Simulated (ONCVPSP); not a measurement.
Building the ONCV potential for H (Z = 1) (PBE, non-relativistic).

ONCVPSP 4.0.1 was run on this input:

```
# ATOM AND REFERENCE CONFIGURATION
# atsym  z   nc   nv     iexc    psfile
  H 1.00    0    1        4      upf
#
#   n    l    f
    1    0    1.00
#
# PSEUDOPOTENTIAL AND OPTIMIZATION
# lmax
    1
#
#   l,   rc,      ep,       ncon, nbas, qcut
    0    0.75    0.00    5    8    9.20
    1    0.75    0.11    4    7   10.90
#
# LOCAL POTENTIAL
# lloc, lpopt,  rc(5),   dvloc0
    4    5    0.70   -1.00
#
# VANDERBILT-KLEINMAN-BYLANDER PROJECTORs
# l, nproj, debl
    0    2    1.10
    1    1    1.50
#
# MODEL CORE CHARGE
# icmod, fcfact, rcfact
    0    0.00    0.00
#
# LOG DERIVATIVE ANALYSIS
# epsh1, epsh2, depsh
   -2.00    5.00    0.02
#
# OUTPUT GRID
# rlmax, drl
    6.00    0.01
#
# TEST CONFIGURATIONS
# ncnf
    1
# nvcnf
#   n    l    f
    1
    1    0    0.50
#
```

Command:

```bash
oncvpspnr.x < H.dat > H.out
```

The program printed (shortened: citation, most of the input echo, consistency checks and plot data are left out):

```
ONCVPSP  (Optimized Norm-Conservinng Vanderbilt PSeudopotential)
scalar-relativistic version 4.0.1

#   n    l    f        energy (Ha)
    1    0    1.00    -2.3859990E-01

Reference configufation results
  iterations    20
  all-electron total energy (Ha)   -4.58928593D-01

Begin loop to  construct optimized pseudo wave functions
and semi-local pseudopoentials for all angular momenta

   Wellstate for l =  0  n =  2
     eigenvalue =   0.8614
     asymptotic potential =   1.3614
     half-point radius =  3.0078

Calculating optimized projector #   1

 for l=   0

    Fraction of norm inside rc  0.174728
    Optimizing pswf for qcut=   9.18 a_B^-1,  ecut=  42.18 Ha
    Residual kinetic energy error=  1.83D-04 Ha

    Energy error per electron        Cutoff
         Ha          eV             Ha
         0.01000     0.27211       11.29
         0.00100     0.02721       28.13
         0.00010     0.00272       49.25
         0.00001     0.00027      230.92

Calculating optimized projector #   2

 for l=   0

    Fraction of norm inside rc  0.116966
    Optimizing pswf for qcut=   9.18 a_B^-1,  ecut=  42.18 Ha
    Residual kinetic energy error=  1.65D-04 Ha

    Energy error per electron        Cutoff
         Ha          eV             Ha
         0.01000     0.27211       11.71
         0.00100     0.02721       28.35
         0.00010     0.00272       45.95
         0.00001     0.00027      108.17

   Wellstate for l =  1  n =  2
     eigenvalue =   0.1100
     asymptotic potential =   0.6100
     half-point radius =  9.2188

Calculating optimized projector #   1

 for l=   1

    Fraction of norm inside rc  0.001278
    Optimizing pswf for qcut=  10.91 a_B^-1,  ecut=  59.51 Ha
    Residual kinetic energy error=  2.52D-08 Ha

    Energy error per electron        Cutoff
         Ha          eV             Ha
         0.01000     0.27211        0.67
         0.00100     0.02721        2.08
         0.00010     0.00272        5.76
         0.00001     0.00027       14.58

Construct Vanderbilt / Kleinmman-Bylander projectors

B matrix Hermiticity error, ll=   0
   1   2   -2.0876E-10

  Orthonormal projector coefficients  1.6654E+01 -2.2287E+00

Pseudoatom total energy   -0.458873

Diagnostic tests using Vanderbilt-Kleinman-Bylander pseudopotentials
  1 or more projectors used as specified by nproj input data

   l    rcore       rmatch      e in        delta e   norm test  slope test

   0   0.7525286   0.7753770  -0.2385999   0.0000000   1.0000000   1.0000000
   0   0.7525286   0.7753770   0.8614001   0.0000000   1.0000000   1.0000000

   1   0.7525286   0.7753770   0.1100000  -0.0000000   1.0000000   1.0000000

 Testing for bound ghosts
   n   l    E NL Schr. Eq   E Basis Diag.   E Cutoff

   1   0       -0.238600        0.027362    459.66

 Testing for highly-localized positive-energy ghosts
       l    <radius>/rc     E Basis Diag.   E Cutoff

Test configuration 0

   n   l     f        eae           eps        diff
   1   0  1.0000   -0.23859990   -0.23859990    0.00D+00

    Total energies and differences
      AE_ref= -4.58928593D-01  AE_tst= -4.58928593D-01  dif=  0.00D+00
      PS_ref= -4.58872875D-01  PS_tst= -4.58872875D-01  dif= -3.17D-11
      PSP excitation error=  3.17D-11

Test configuration 1

   n   l     f        eae           eps        diff
   1   0  0.5000   -0.46600727   -0.46597492    3.23D-05

    Total energies and differences
      AE_ref= -4.58928593D-01  AE_tst= -2.83942758D-01  dif=  1.75D-01
      PS_ref= -4.58872875D-01  PS_tst= -2.83893049D-01  dif=  1.75D-01
      PSP excitation error=  6.01D-06
```

oncvpspnr.x prints “scalar-relativistic version” in its banner although the run is non-relativistic.

The run took about 1.2 s on one core of a shared server CPU.
